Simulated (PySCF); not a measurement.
**Two-component Hartree-Fock for Bh⁹⁶⁺ (bohrium, charge +96)**

Start: [Ne] 3s1; 3s1/2 filled at m_j = +1/2. Calculated with PySCF 2.14 in an even-tempered Gaussian basis (17 s from 47 bohr⁻², ratio 2.4; 15 p from 62 bohr⁻², ratio 2.4; 4 d from 190 bohr⁻², ratio 2.6; 4 f from 290 bohr⁻², ratio 2.6): generalised Hartree-Fock with the X2C-1e Hamiltonian and a Gaussian nucleus; one run each with spin-orbit coupling (SO) switched off, then screened by Boettger's factors.

```tsv
spinor shell	electrons	ε, spin-free (eV)	ε, screened SO (eV)	weight of nominal j (screened SO)	rms radius, screened SO (bohr)
1s1/2	2	-181202.7	-181038.6	1.000	0.0118
2s1/2	2	-44498.3	-44456.0	1.000	0.0477
2p1/2	2	-36969.0	-43561.1	1.000	0.0392
2p3/2	4	-36969.0	-34975.2	1.000	0.0504
3s1/2	1	-18015.3	-18007.4	1.000	0.117
```

```csv
quantity,spin-free,screened SO
E (hartree),-26648.87741,-26845.88404
M_J,1/2,1/2
⟨J²⟩,0.750,0.750
⟨L²⟩,0.000,0.212
⟨S²⟩,0.750,0.962
```

Each row is a mean over spinors that exchange with the open shell spreads, by up to 42.605 eV (1s1/2).

Breit and QED terms are absent; they matter most for the inner s and p1/2 levels.

Densities and radii are taken from the X2C orbitals without a picture-change correction, which distorts them close to the nucleus.

Without spin-orbit coupling the j labels of p, d and f shells carry no meaning; the spin-free column gives the mean over the occupied spinors of each nl shell.
